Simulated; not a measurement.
Wavefunction ladder for CH₅BO₂S, SMILES `BSC(O)O`

Cartesian coordinates in Å:
```
B -1.5734 0.5666 1.1257
S -0.8795 -0.7969 0.2698
C 0.7667 -0.1334 -0.3272
O 0.8044 -0.1741 -1.7140
O 1.8169 -0.8584 0.1556
H -0.9783 1.5996 1.2022
H -2.6507 0.4107 1.6101
H 0.8428 0.8783 0.0814
H -0.0139 0.1918 -2.0632
H 1.8650 -1.6844 -0.3403
```

Charge 0, multiplicity 1. All single points use the PBE0-D4/def2-TZVP geometry. It is one conformer, not always the lowest. Frozen core, restricted reference. CBS rows extrapolate triple and quadruple zeta; past MP2 they add the triple-zeta difference.

```json
{"basis": "def2-TZVPP", "HF (Eh)": "-612.82481", "MP2 corr.": "-0.92748"}
{"basis": "def2-QZVPP", "HF (Eh)": "-612.84597", "MP2 corr.": "-1.00011"}
```

Problem. Estimate the CCSD correlation energy and the (T) correction in each basis where they were run (hartree).

Solution. 
| basis | CCSD corr. | (T) |
| --- | --- | --- |
| def2-TZVPP | -0.96385 | -0.04014 |
| CBS(def2) | -1.09028 | as TZ |

Wall times of runs on this molecule (10 atoms): PBE0-D4/def2-TZVPP single point, 2.6 s; MP2/def2-QZVPP single point, 18 s; PBE0-D4/def2-TZVP relaxation, 33 s. They ran on 4 threads of Arm Neoverse V1. The hosts were shared with other jobs. The program was a development build.
